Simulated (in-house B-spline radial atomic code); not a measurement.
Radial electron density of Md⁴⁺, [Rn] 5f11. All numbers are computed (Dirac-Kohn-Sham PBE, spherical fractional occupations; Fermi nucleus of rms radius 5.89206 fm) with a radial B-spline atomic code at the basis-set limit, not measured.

Columns: r (bohr), 4πr²n(r) (electrons per bohr), bar.

```
0.000198    4.468 #
0.000246    6.159 #
0.000306     8.41 ##
 0.00038    11.34 ##
0.000472    15.16 ###
0.000587    20.14 ####
 0.00073    26.51 ######
0.000907    34.54 ########
 0.00113    44.68 ##########
  0.0014    56.72 ############
 0.00174    71.24 ################
 0.00216    87.82 ###################
 0.00269    106.3 #######################
 0.00334    125.1 ############################
 0.00415    142.7 ###############################
 0.00516    156.9 ###################################
 0.00642    165.2 ####################################
 0.00797    165.9 ####################################
 0.00991    159.5 ###################################
  0.0123    149.9 #################################
  0.0153    143.7 ################################
   0.019    148.5 #################################
  0.0236    166.3 #####################################
  0.0294    189.2 ##########################################
  0.0365      200 ############################################
  0.0454    189.1 ##########################################
  0.0564    168.4 #####################################
  0.0701    165.7 ####################################
  0.0871    187.3 #########################################
   0.108    197.8 ############################################
   0.135    167.2 #####################################
   0.167    132.8 #############################
   0.208    137.4 ##############################
   0.258    148.9 #################################
   0.321    117.2 ##########################
   0.399    70.77 ################
   0.496    54.06 ############
   0.616    52.15 ###########
   0.766    41.75 #########
   0.952    28.38 ######
    1.18    18.85 ####
    1.47    11.23 ##
    1.83    5.144 #
    2.27    1.655 
    2.82   0.3394 
    3.51  0.03908 
    4.36 0.002269 
    5.42 5.572e-05
```

On this grid the curve has 4 maxima, near 0.00797, 0.0365, 0.108, 0.258 bohr.

The 6p1/2 radial function P(r) = rR(r), positive near the nucleus, with its small component Q(r) (sign convention: Q ≈ (P' + κP/r)/2c):

| r (bohr) | P | Q |
| --- | --- | --- |
| 0.000198 | 0.004816 | 0.01264 |
| 0.000306 | 0.007373 | 0.01715 |
| 0.000472 | 0.01075 | 0.02293 |
| 0.00073 | 0.01546 | 0.03032 |
| 0.00113 | 0.02228 | 0.03955 |
| 0.00174 | 0.03233 | 0.05043 |
| 0.00269 | 0.04775 | 0.06255 |
| 0.00415 | 0.07117 | 0.07397 |
| 0.00642 | 0.1059 | 0.08104 |
| 0.00991 | 0.1514 | 0.07747 |
| 0.0153 | 0.1956 | 0.05617 |
| 0.0236 | 0.1991 | 0.01539 |
| 0.0365 | 0.09282 | -0.03022 |
| 0.0564 | -0.1398 | -0.04468 |
| 0.0871 | -0.2809 | -0.00741 |
| 0.135 | 0.02281 | 0.03159 |
| 0.208 | 0.3917 | 0.00771 |
| 0.321 | -0.09667 | -0.02273 |
| 0.496 | -0.5504 | 0.000168 |
| 0.766 | 0.3553 | 0.01469 |
| 1.18 | 1.044 | 0.003462 |
| 1.83 | 0.6059 | -0.001778 |
| 2.82 | 0.1198 | -0.000641 |
| 4.36 | 0.005735 | -3.851e-05 |

Run time: the calculation behind this took 1.8 s on one thread (processor not recorded).
